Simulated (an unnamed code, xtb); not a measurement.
# Relative energy of two structures of C2H5BF+

We compare I, `CC[B+]F`, a singlet, with II, a singlet given by its coordinates. Both are isolated ions in the gas phase, relaxed with PBE0-D3(BJ)/pcseg-1; the shapes shown needn't be the lowest conformers.

I (Å):

```tsv
atom	x (Å)	y (Å)	z (Å)
C	-1.5147	-0.5229	0.2150
C	-0.3562	0.4408	0.5647
B	0.8640	0.3157	-0.2631
F	1.8816	0.2122	-0.9523
H	-1.8752	-0.3649	-0.8048
H	-1.2205	-1.5681	0.3413
H	-2.3347	-0.3103	0.9065
H	-0.0149	0.3155	1.6101
H	-0.6604	1.5016	0.4799
```

II (Å):

```csv
atom,x (Å),y (Å),z (Å)
C,0.0680,-1.6868,1.1581
C,-0.0775,-0.8552,0.0764
B,1.4653,-0.1390,-0.0712
F,2.0379,0.3201,0.9848
H,0.2020,-1.2963,2.1714
H,0.1277,-2.7726,1.0344
H,-0.3523,-1.2783,-0.8916
H,-0.4815,0.1580,0.2810
H,1.8455,-0.0499,-1.1965
```

Close contacts (Å): C1–C2 1.37, C2–B3 1.71, B3–F4 1.29, C1–H5 1.09, C1–H6 1.09, C2–H7 1.09, C2–H8 1.11, B3–H9 1.19.

Question: Estimate which is lower in electronic energy at CCSD(T)/def2-TZVP, and by roughly how much.

Answer: The CCSD(T)/def2-TZVP calculation puts structure I lower, by 19.4 kcal/mol.

The same difference at several levels:

```csv
level,geometry,E(II) − E(I) (kcal/mol),departure from the last row (kcal/mol),"job, with rough time for the two"
GFN2-xTB,GFN2-xTB,+11.1,−8.3,optimisation
HF/STO-3G,GFN2-xTB,+37.8,+18.4,"single point, 0.36 s"
r2SCAN-D4/def2-SVP,GFN2-xTB,+19.7,+0.3,"single point, 2.5 s"
PBE0-D3(BJ)/pcseg-1,PBE0-D3(BJ)/pcseg-1,+20.8,+1.5,"optimisation, 26 s"
HF/def2-TZVP,PBE0-D3(BJ)/pcseg-1,+17.2,−2.1,part of the CCSD(T) run
MP2/def2-TZVP,PBE0-D3(BJ)/pcseg-1,+22.4,+3.0,part of the CCSD(T) run
CCSD(T)/def2-TZVP,PBE0-D3(BJ)/pcseg-1,+19.4,,"single point, 41 s"
```

The levels shown agree on the order. The largest departure from CCSD(T)/def2-TZVP is that of HF/STO-3G, 18.4 kcal/mol.

With harmonic frequencies from PBE0-D3(BJ)/pcseg-1 (ideal gas, rigid rotor, one conformer each, 298.15 K, 1 atm): on the last row, ΔE + ΔZPE = +17.5, ΔH = +17.6, ΔG = +17.5 kcal/mol.

The correlated steps freeze 4 core orbitals. Mirror images aren't counted in ΔG. Codes used: unnamed code, xtb 6.7.1; the last row on 2 threads of Intel(R) Xeon(R) Processor @ 2.70GHz on a shared host.
